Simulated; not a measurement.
Kinetic energies: the exact non-interacting value of the Kohn-Sham orbitals and orbital-free approximations, in hartree. Species: Ra [Rn] 7s2; Yb+ [Xe] 4f14 6s1; Pb4+ [Xe] 4f14 5d10; Lu3+ [Xe] 4f14; Lr2+ [Rn] 5f14 7s1. Method: non-relativistic Kohn-Sham, exchange-only B88, spin-polarised, spherical densities, point nucleus; computed with a radial shooting solver on a logarithmic mesh with Libxc functionals. Every spin shell is full or empty, so the densities are truly spherical. Functionals are evaluated on that one density, not self-consistently.

exact: Ra 23094.3; Yb+ 13392.1; Pb4+ 19521.1; Lu3+ 13851.2; Lr2+ 33557.7
Thomas-Fermi: Ra 22064; Yb+ 12737; Pb4+ 18628; Lu3+ 13178; Lr2+ 32134
von Weizsacker: Ra 7916.3; Yb+ 4966.1; Pb4+ 6854.6; Lu3+ 5111.9; Lr2+ 10907
TF + vW: Ra 29980; Yb+ 17703; Pb4+ 25482; Lu3+ 18290; Lr2+ 43041
TF + vW/9: Ra 22944; Yb+ 13289; Pb4+ 19389; Lu3+ 13746; Lr2+ 33346
TF + vW/5: Ra 23647; Yb+ 13730; Pb4+ 19999; Lu3+ 14200; Lr2+ 34315
LC94: Ra 23103; Yb+ 13385; Pb4+ 19526; Lu3+ 13845; Lr2+ 33572
APBEK: Ra 23108; Yb+ 13389; Pb4+ 19531; Lu3+ 13849; Lr2+ 33576
revAPBEK: Ra 23138; Yb+ 13409; Pb4+ 19557; Lu3+ 13870; Lr2+ 33617
Perdew 92: Ra 22945; Yb+ 13290; Pb4+ 19391; Lu3+ 13747; Lr2+ 33348
Thakkar: Ra 22912; Yb+ 13284; Pb4+ 19368; Lu3+ 13740; Lr2+ 33277
LKT: Ra 26642; Yb+ 15628; Pb4+ 22600; Lu3+ 16152; Lr2+ 38416
PG1: Ra 25857; Yb+ 15136; Pb4+ 21921; Lu3+ 15646; Lr2+ 37336
DePristo-Kress: Ra 23051; Yb+ 13358; Pb4+ 19483; Lu3+ 13817; Lr2+ 33492
Ernzerhof: Ra 22989; Yb+ 13319; Pb4+ 19430; Lu3+ 13777; Lr2+ 33407

Cost: 5 timed runs behind this needed 0.39 to 0.51 s of wall time each (median 0.42 s), on one thread (processor not recorded).
